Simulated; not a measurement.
`CC(I)CI`, charge 0, multiplicity 1.

Question: Give a relaxed structure at PBE0-D4/def2-TZVP (the Gaussian-basis code of the program). (Estimate.)

Answer: the program gave:
Z-matrix (Å, degrees):
```
C
C 1 1.508
H 1 1.089 2 111.2
H 1 1.094 2 109.3 3 119.6
H 1 1.092 2 111.1 3 -120.9
I 2 2.179 1 109.3 3 58.3
C 2 1.502 1 115.5 3 177.3
H 2 1.089 1 111.8 3 -54.8
I 7 2.161 2 111.1 1 67.3
H 7 1.086 2 112.7 1 -176.0
H 7 1.088 2 112.4 1 -50.8
```
This is one stationary point; other conformers may exist.

Wall time of a run on this molecule: PBE0-D4/def2-TZVP vibrational analysis, 2.3 min. It ran on one NVIDIA H100 GPU, with 2 threads of AMD EPYC 7R13. Shared host and GPU; development build.
